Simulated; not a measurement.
Reactions of H6SSiSn, SMILES `S[SiH2][SnH3]`.

Program: an electronic-structure code. Geometries: PBE0-D4/def2-TZVP. ΔE: electronic, gas phase. CBS: MP2 limit from def2 TZ/QZ plus the TZ coupled-cluster correction, frozen cores. This one scheme is used for every species, atoms too. DFT in def2-TZVPP. No spin–orbit coupling; open shells (•) take unrestricted orbitals. Spin–orbit coupling would lower the free atoms: a little for S, Si; strongly for Sn. Elements past krypton have def2 core potentials. Bonds to Sn are less sure, by a few kJ/mol each and by 10 to 20 or more in all where they break to atoms, as the def2 sets lack core-valence functions. One conformer a species, not always the lowest.

```
                                                    reaction  CCSD/CBS(def2) (kJ/mol)  MP2/CBS(def2) (kJ/mol)  ωB97X-V (kJ/mol)  PBE0-D4 (kJ/mol)  CCSD(T)/CBS(def2) (kJ/mol)
              `S[SiH2][SnH3]` + HCl → `Cl[SiH2][SnH3]` + H₂S                      -36                     -34               -36               -31                         -34
               `S[SiH2][SnH3]` + H–F → `F[SiH2][SnH3]` + H₂S                      -63                     -53               -67               -51                         -59
          `S[SiH2][SnH3]` + CH₃SH → `C[S][SnH3]` + `[SiH3]S`                      -29                     -33               -28               -21                         -29
                     `S[SiH2][SnH3]` → 6 H• + S• + Si• + Sn•                     2335                    2315              2378              2312                        2363
   `S[SiH2][SnH3]` + `COC=N` → `CO[C](=N)[SnH3]` + `[SiH3]S`                       66                      64                63                73                          64
            `S[SiH2][SnH3]` + CH₃OH → `CO[SiH2][SnH3]` + H₂S                      -27                     -23               -27               -16                         -25
`S[SiH2][SnH3]` + `N[SiH3]` → `[SiH3][NH][SnH3]` + `[SiH3]S`                       21                      21                22                36                          22
              `S[SiH2][SnH3]` + HCl → `S[SiH2]Cl` + `[SnH4]`                      -69                     -71               -76               -66                         -68
   `S[SiH2][SnH3]` + `[SiH3]S` → `[SiH3]S[SiH2]S` + `[SnH4]`                      -36                     -44               -42               -40                         -38
                   `S[SiH2][SnH3]` → `[SH][SnH3]` + `[SiH2]`                      254                     279               267               278                         259
```

Largest T1 diagnostic: 0.014, for `CO[C](=N)[SnH3]`.

Wall times of runs on species here (2 to 12 atoms): PBE0-D4/def2-TZVPP single point (20 runs), 0.15 to 7 s each; wB97X-V/def2-TZVPP single point (20 runs), 0.4 to 15 s each; CCSD(T)/def2-TZVPP single point (20 runs), 0.25 s to 9.5 min each; PBE0-D4/def2-TZVP relaxation (20 runs), 0.6 s to 3.1 min each; PBE0-D4/def2-TZVP vibrational analysis (17 runs), 0.9 s to 3.2 min each. They ran on 2 to 4 threads of various AMD EPYC, Arm Neoverse and Intel Xeon processors (where recorded). Some hosts were shared, and the program was a development build.
